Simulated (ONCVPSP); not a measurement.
**PBE ONCV dataset for I, scalar-relativistic all-electron reference.**

| Item | Value |
| --- | --- |
| Element | iodine (I) |
| Generator | ONCVPSP 4.0.1 |
| Type | optimised norm-conserving Vanderbilt (ONCV) |
| Functional | PBE |
| Relativity | scalar-relativistic |
| Frozen core | [Kr] |
| Valence charge | 17 |
| Reference configuration | 4d10 5s2 5p3.5 (charge +1.5) |
| Partial waves | 5s: rc 1.55 bohr, ncon 4, nbas 7, qcut 5.5 1/bohr, 2 projectors, debl 2.2 Ha; 5p: rc 1.70 bohr, ncon 4, nbas 7, qcut 5.1 1/bohr, 3 projectors, debl 2.7 Ha; 4d: rc 0.95 bohr, ncon 4, nbas 7, qcut 11.2 1/bohr, 1 projector |
| Local potential | polynomial inside 0.85 bohr (lpopt 3, dvloc0 0 Ha) |
| Core correction | Teter function, fcfact 3.25, rcfact 1.75 |

All-electron outer shells of the reference configuration (PBE, scalar-relativistic, ld1.x):

```tsv
shell	level (eV)	outermost node (bohr)	outermost maximum (bohr)
4s	-195.44	0.37	0.68
4p	-142.40	0.37	0.72
4d	-65.06	0.35	0.78
5s	-31.03	0.88	1.68
5p	-19.82	0.96	1.95
```

**Question.** Does the generator finish with these settings?

**Answer.** No. ONCVPSP 4.0.1 stopped with "ERROR pspot: first pseudo wave function has node, program will stop": the optimised pseudo-wave of the first projector has a node, so the radial equation cannot be inverted for a potential. It happened in the s channel.

Timing: the ONCVPSP run behind this lasted 0.17 s of wall time on one thread (processor not recorded).
